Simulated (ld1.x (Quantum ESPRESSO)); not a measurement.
## PBE PAW dataset for arsenic, scalar-relativistic all-electron reference.

As (Z = 33), PAW, made with ld1.x (Quantum ESPRESSO) 7.5 (PBE, scalar-relativistic). Core [Ar] 3d10, reference 4s2 4p3. Waves: 4s (bound): rcut 1.15, rcutus 1.45 bohr; 4s channel at 1.1 Ry: rcut 1.15, rcutus 1.45 bohr; 4p (bound): rc 0.85 bohr; 4p channel at 1.65 Ry: rc 0.85 bohr. Local part: all-electron potential smoothed inside 1.00 bohr (lloc = -2). Core correction: Bessel-smoothed model core, default radius (core density twice the valence density). Augmentation charge: BESSEL, radius 1.00 bohr.

(1) Does this generation succeed?

Results:

(1) No. ld1.x (Quantum ESPRESSO) 7.5 stopped with "invmat: error in DGETRF": a PAW channel has rcut = rcutus, so it is not pseudised and its block of the matrix B = ⟨φ|χ⟩ is zero.

Run time: the run behind this lasted 0.15 s of wall time on one thread (processor not recorded).
